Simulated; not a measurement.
Reactions of C3H8Ge (`C[CH](C)[GeH]`).

Program: an electronic-structure code. Geometries: PBE0-D4/def2-TZVP. ΔE: electronic, gas phase. CBS: MP2 limit from def2 TZ/QZ plus the TZ coupled-cluster correction, frozen cores. This one scheme is used for every species. For Ge outer-core shells are correlated without core-valence functions, which leaves a few kJ/mol of doubt a bond. Scalar relativity is left out up to krypton. One conformer a species, not always the lowest.

(1) Order these by ΔE at CCSD(T)/CBS, lowest first. (Estimate.)
A. `C[CH](C)[GeH]` → `[GeH2]` + `C=CC`
B. `C[CH](C)[GeH]` + CH₃SH → `C[S][GeH]` + `CCC`
C. `C[CH](C)[GeH]` + H–F → `[F][GeH]` + `CCC`
D. `C[CH](C)[GeH]` + H₂ → `C[CH2][GeH]` + CH₄
E. `C[CH](C)[GeH]` + `CNB(F)S` → `CN(C)B(F)S` + `C[CH2][GeH]`
F. `C[CH](C)[GeH]` + `CCCCN` → `CCCCNC(C)C` + `[GeH2]`
G. `C[CH](C)[GeH]` + `CCCS` → `CCCCS` + `C[CH2][GeH]`
H. `C[CH](C)[GeH]` → `[CH3][GeH]1[CH2][CH2]1`

Largest T1 diagnostic: 0.015, for `C[S][GeH]`.

Results:

(1) B (-1.50 eV), C (-1.22 eV), D (-0.69 eV), H (-0.19 eV), G (0.00 eV), E (+0.23 eV), F (+0.46 eV), A (+1.28 eV).

Wall-clock times of runs on species here: PBE0-D4/def2-TZVP vibrational analysis (12 runs), 0.15 s to 4.7 min each. They ran on 2 to 4 threads of various AMD EPYC, Arm Neoverse and Intel Xeon processors (where recorded). Some shared hosts; development build.
